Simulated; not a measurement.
All-electron atom: the praseodymium ion Pr2+ in [Xe] 4f1 6s2 (not the ground configuration). All-electron calculation, Dirac Kohn-Sham, LDA (Slater exchange, Perdew-Wang correlation), spin-unpolarised, spherical densities, point nucleus; open shells are shared between the two j in proportion to 2j + 1. Program: a radial shooting solver on a logarithmic mesh with Libxc functionals.

Normalised radial functions P(r) = r R(r) (large component), r in bohr:

r           5s1/2    5p3/2
0.002091   0.0686   0.0021
0.003273   0.0950   0.0049
0.005123   0.1253   0.0112
0.008018   0.1519   0.0246
0.01255    0.1571   0.0514
0.01964    0.1110   0.0991
0.03074   -0.0133   0.1674
0.04812   -0.1862   0.2224
0.07531   -0.2473   0.1718
0.1188     0.0120  -0.0739
0.186      0.3604  -0.3196
0.2911     0.0884  -0.0944
0.4556    -0.5293   0.4399
0.7131    -0.0611   0.1988
1.116      0.9067  -0.6870
1.747      0.7734  -0.8467
2.734      0.1953  -0.3318
4.28       0.0125  -0.0407
6.699      0.0001  -0.0010
10.48      0.0000  0.0000

5s1/2: eigenvalue -64.089 eV, 4 radial nodes at r = 0.0296, 0.117, 0.308, 0.731 bohr, <r> = 1.44 bohr, 90 % of the charge inside 2.05 bohr. 5p3/2: eigenvalue -43.656 eV, 3 radial nodes at r = 0.107, 0.314, 0.791 bohr, <r> = 1.66 bohr, 90 % of the charge inside 2.39 bohr.

The run behind this took 0.14 s (wall time) on one thread (processor not recorded).
